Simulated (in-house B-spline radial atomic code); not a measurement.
A calculation on the neptunium ion Np³⁺: its settings, and results tabulated from the run. All numbers are computed (scalar-relativistic (X2C) PBEsol, spin-polarised, spherical fractional occupations; Fermi nucleus of rms radius 5.74355 fm) with an all-electron radial atomic-structure program (B-spline basis), not measured.

Command:
```bash
python run_scf.py task.json out
```
Settings (nuclear radius in fm, mass in u):
```
Z                93
configuration    [Rn] 5f4
hamiltonian      x2c
method           pbesol
spin_polarised   True
nucleus          fermi
rms_radius       5.74355
atomic_mass      237.04817
speed_of_light   137.035999084
```

Output (hartree, bohr):
```
 radial grid: 77 intervals, B-splines of order 8, outer radius 51.8919 bohr

 iter        energy (Eh)    residual
    1      -28757.481121    1.49e+00
    2      -28764.299571    4.21e-01
    3      -28768.237187    1.05e-01
    4      -28768.497147    3.29e-02
    5      -28768.517797    1.54e-02
    6      -28768.523329    3.14e-03
    7      -28768.523466    1.36e-03
    8      -28768.523545    1.65e-04
    9      -28768.523545    7.27e-06
   10      -28768.523545    6.54e-07

 total energy                    -28768.52355
 kinetic                           35437.0498
 electron-nucleus                 -74394.2339
 Hartree                           10676.2522
 exchange-correlation               -487.5916

 orbital      occ     eigenvalue          <r>       <r^2>       <1/r>       r_max
 1s up      1.000     -4353.8770    0.0124935 0.000226107      144.89    0.006889
 1s down    1.000     -4353.8771    0.0124935 0.000226107      144.89    0.006889
 2s up      1.000      -817.8790    0.0553781  0.00370849      34.729      0.0473
 2s down    1.000      -817.8786     0.055378  0.00370848     34.7291      0.0473
 2p up      3.000      -683.3000    0.0518309  0.00331143     25.1389     0.03982
 2p down    3.000      -683.2996    0.0518308  0.00331141      25.139     0.03982
 3s up      1.000      -207.9538      0.14486   0.0241798     12.2245      0.1348
 3s down    1.000      -207.9396     0.144856   0.0241786     12.2251      0.1348
 3p up      3.000      -170.4876      0.14874    0.025793     9.72755       0.137
 3p down    3.000      -170.4729     0.148735   0.0257916     9.72794       0.137
 3d up      5.000      -135.9431     0.136405   0.0217557     8.78089      0.1123
 3d down    5.000      -135.9315     0.136398   0.0217539     8.78127      0.1123
 4s up      1.000       -53.9830     0.314751    0.111995     5.13047      0.3001
 4s down    1.000       -53.9733     0.314767    0.112003     5.12985      0.3002
 4p up      3.000       -41.6560     0.337977    0.129888     4.25249      0.3197
 4p down    3.000       -41.6476      0.33798    0.129884     4.25217      0.3198
 4d up      5.000       -28.6949     0.352217    0.142834     3.77269       0.324
 4d down    5.000       -28.6857     0.352191      0.1428     3.77261      0.3241
 5s up      1.000       -12.7556     0.654411    0.478889     2.24629      0.6223
 5s down    1.000       -12.7081     0.653295    0.477255     2.25153      0.6217
 5p up      3.000        -8.8972     0.733967    0.604759     1.87402      0.6888
 5p down    3.000        -8.8350     0.732314    0.602092     1.87952      0.6878
 4f up      7.000       -15.3814     0.347741    0.141452     3.41578      0.2805
 4f down    7.000       -15.3673     0.347662    0.141353     3.41601      0.2806
 5d up      5.000        -4.7017      0.86411    0.847957     1.53673      0.7812
 5d down    5.000        -4.6231     0.861842    0.843935     1.54232      0.7792
 6s up      1.000        -2.7004      1.43153     2.28531    0.942856       1.319
 6s down    1.000        -2.6177      1.43997     2.31354    0.935975       1.322
 6p up      3.000        -1.7498       1.7317     3.35635    0.748863       1.562
 6p down    3.000        -1.6845       1.7507     3.43242    0.738941       1.572
 5f up      4.000        -1.0257      1.33955     2.16515    0.985831        1.02
```

Cost of the run: 0.36 s on 1 thread of Arm Neoverse V2, with other jobs on the host.

One-electron X2C: radii and densities carry no picture-change correction, so inner-shell <1/r> comes out high (for 1s by about 2 % at Z = 33, 5 % at 54, 10 % at 75, 30 % at 118) and <r> low.
